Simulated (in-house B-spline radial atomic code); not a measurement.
Values are calculated unless marked as measured or tabulated.
## Extrapolating the RPA correlation energy in partial waves: Rn VIII (Rn7+)

All-electron RPA on PBE orbitals from a B-spline radial code for spherical atoms, scalar-relativistic (spin-free one-electron X2C), finite nucleus, configuration [Xe] 4f14 5d10 6s1, highest spin. Without the two-electron picture change, the correlation of inner shells comes somewhat too large for so heavy an element. With empty states up to angular momentum L the sums are:

```
L  E_c(L) (hartree)
5         -6.223270
6         -6.633109
7         -6.856379
8         -6.983664
9         -7.059084
```

For large l each further wave adds A/(l + 1/2)⁴, because the basis must build the cusp where two electrons meet.

(1) Estimate the limit from L = 8 and L = 9.

(2) How good is the estimate?

Answers

(1) Wave 9 adds -0.075420, against a sum of (l + 1/2)⁻⁴ of 1.22774e-04, so A = -614.3. The sum over l > 9 is ζ(4, 10.5) = 3.3168e-04, close to 1/(3 × 10³) = 3.3333e-04. The tail is -0.203752 and the limit -7.26284 hartree.

(2) A run to L = 11 sums to -7.13580 and extrapolates to -7.23667 hartree, 10.75 millihartree from the run before, so it has not settled and is itself too deep. The estimate differs from that by -26.17 millihartree, while the bare sum at L = 9 misses 177.6 millihartree (2.5 %).

Run times: 7 timed runs behind this needed 5.3 to 9.2 s of wall time each (median 7 s), on one thread (processor not recorded).
